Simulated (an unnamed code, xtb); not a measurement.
## Two isomers of C3H2BrCl3

Structure a is `ClC/C(Cl)=C(\Cl)Br`, a singlet and structure b is `C=C(Br)C(Cl)(Cl)Cl`, a singlet. Both are isolated molecules in the gas phase, relaxed with PBE-D3(BJ)/def2-SVP; the shapes shown needn't be the lowest conformers.

a (Å):

```yaml
atoms:
  - { symbol: C, position_ang: [-1.1669, -0.1205, -1.3182] }
  - { symbol: C, position_ang: [-0.7476, 0.9946, -2.2191] }
  - { symbol: C, position_ang: [-0.2816, 2.1985, -1.7835] }
  - { symbol: Br, position_ang: [0.2319, 3.5889, -2.9468] }
  - { symbol: Cl, position_ang: [-2.9696, -0.3158, -1.2850] }
  - { symbol: Cl, position_ang: [-0.9358, 0.6810, -3.9147] }
  - { symbol: Cl, position_ang: [-0.1134, 2.5579, -0.0961] }
  - { symbol: H, position_ang: [-0.8356, 0.0686, -0.2823] }
  - { symbol: H, position_ang: [-0.7508, -1.0808, -1.6775] }
```

b (Å):

```xyz
9

C    -0.7050    0.5959   -0.2938
C    -0.3347    0.9535   -1.5340
C    -1.2758    1.1786   -2.7068
Br    1.5025    1.2230   -1.9502
Cl   -2.9921    0.9074   -2.2417
Cl   -0.8680    0.0396   -4.0411
Cl   -1.1146    2.8715   -3.2998
H    -1.7671    0.4414   -0.0588
H     0.0458    0.4546    0.4955
```

Task: Which of the two would you expect CCSD(T)/def2-SVP + ΔMP2/def2-TZVPP electronic energies to favour?

Result: Structure a; the calculation gives E(b) − E(a) = +27.1 kJ/mol.

Level by level:

| level | geometry | E(b) − E(a) (kJ/mol) | departure from the last row (kJ/mol) | job, with rough time for the two |
| --- | --- | --- | --- | --- |
| PBE-D3(BJ)/def2-SVP | PBE-D3(BJ)/def2-SVP | +30.1 | +3.0 | optimisation, 26 s |
| HF/def2-SVP | PBE-D3(BJ)/def2-SVP | +34.9 | +7.7 | part of the CCSD(T) run |
| MP2/def2-SVP | PBE-D3(BJ)/def2-SVP | +24.7 | −2.5 | part of the CCSD(T) run |
| CCSD(T)/def2-SVP | PBE-D3(BJ)/def2-SVP | +24.4 | −2.8 | single point |
| CCSD(T)/def2-SVP + ΔMP2/def2-TZVPP | PBE-D3(BJ)/def2-SVP | +27.1 |  | single point, 71 s |

As drawn, both hold the same kinds of bond in the same numbers.

None of the levels shown reverses the order. The largest departure from CCSD(T)/def2-SVP + ΔMP2/def2-TZVPP is that of HF/def2-SVP, 7.7 kJ/mol. Levels run at GFN2-xTB geometries aren't shown. The last row adds to CCSD(T) the change of the MP2 difference between the two basis sets, here +2.8 kJ/mol.

With thermal terms from frequencies at re-optimised GFN2-xTB minima (ideal gas, soft modes damped towards free rotors, one conformer each, 298.15 K, 1 atm): the zero-point term adds −2.9 kJ/mol; ΔH is +24.1 and ΔG +26.6 kJ/mol.

The correlated steps freeze 27 core orbitals; the filled d shell of Br is correlated, in a basis made for valence electrons. Run with the unnamed code, xtb 6.7.1; the last row on 4 threads of Arm Neoverse V1 on a shared host.

Wall times with 9 atoms in the input: unnamed code (10 runs), 0.28 to 25 s each. They ran on 4 threads of Arm Neoverse V1. The machines were shared, and the unnamed code was a development build.
